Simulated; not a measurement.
Input (B3LYP-D3(BJ)/def2-TZVP):

Input:
```yaml
crystal:
  periodic: [false, false, false]
  atoms:
    - {symbol: F, position_ang: [-1.05949929, -0.56728552, 0.03874528]}
    - {symbol: C, position_ang: [0.00000998, 0.06957100, 0.00501485]}
    - {symbol: F, position_ang: [1.05285414, -0.57908790, 0.01088326]}
    - {symbol: H, position_ang: [0.00560992, 1.18084208, -0.02920584]}
basis:
  gaussian:
    orbitals: def2-TZVP
hamiltonian:
  xc: b3lyp
  dispersion: d3bj
total_charge: 1
relax: {f_tol: 0.002, max_steps: 150}
```

End of the output:

```
these checks for a lower state are left out or cut short: starts, cluster_reference, orbital_swaps, neighbouring_geometries, increment
integrals: 0.02 GiB planned
536 factors; their error is unknown
mean field: 0.22 GiB planned
mean field evaluation 32: about -6479.0874 eV, gradient 1.4e-4 eV
mean field -6479.09972167 eV, -238.1025230800 hartree, gradient 2.6e-5 eV, S^2 0.000000; 0 other end points of the search recorded, 0 dependent functions left out
the calculation of the forces begins
reference -6479.09986304 eV, -238.1025282749 hartree; 12, 12 occupied and 87, 87 virtual orbitals, 536 factors
relax step   4: F+E_penalty+E_count = -6479.14826923 eV  Δ(F+E_penalty+E_count) = -3.667e-5 eV  max|allowed force component| = 3.578e-3 eV/Å  Δτ_max = 0.0010 Å  (32 SCF iters, accepted)
these checks for a lower state are left out or cut short: starts, cluster_reference, orbital_swaps, neighbouring_geometries, increment
integrals: 0.02 GiB planned
536 factors; their error is unknown
mean field: 0.22 GiB planned
mean field -6479.09972185 eV, -238.1025230864 hartree, gradient 2.7e-5 eV, S^2 0.000000; 0 other end points of the search recorded, 0 dependent functions left out
the calculation of the forces begins
reference -6479.09986321 eV, -238.1025282812 hartree; 12, 12 occupied and 87, 87 virtual orbitals, 536 factors
relax step   5: F+E_penalty+E_count = -6479.14826958 eV  Δ(F+E_penalty+E_count) = -3.542e-7 eV  max|allowed force component| = 4.318e-4 eV/Å  Δτ_max = 0.0001 Å  (32 SCF iters, accepted)
integrals: 0.02 GiB planned
536 factors; their error is unknown
mean field: 0.22 GiB planned
mean field evaluation 64: about -6479.0997 eV, gradient 3.9e-4 eV
mean field -6479.09972185 eV, -238.1025230864 hartree, gradient 2.6e-5 eV, S^2 0.000000; 1 other end points of the search recorded, 0 dependent functions left out
the calculation of the forces begins
reference -6479.09986321 eV, -238.1025282812 hartree; 12, 12 occupied and 87, 87 virtual orbitals, 536 factors
Total energy: -6479.14841094 eV, -238.1043123776 hartree
Atom 0 at    -1.060728    -0.559398     0.038518 Å, force    -0.000234    -0.000145     0.000008 eV/Å
Atom 1 at    -0.000034     0.069070     0.005034 Å, force    -0.000051     0.000432    -0.000013 eV/Å
Atom 2 at     1.054137    -0.571128     0.010621 Å, force     0.000276    -0.000164     0.000001 eV/Å
Atom 3 at     0.005600     1.165496    -0.028736 Å, force     0.000009    -0.000124     0.000004 eV/Å
Dipole moment:     0.002732     0.531378    -0.016366 e Å
```
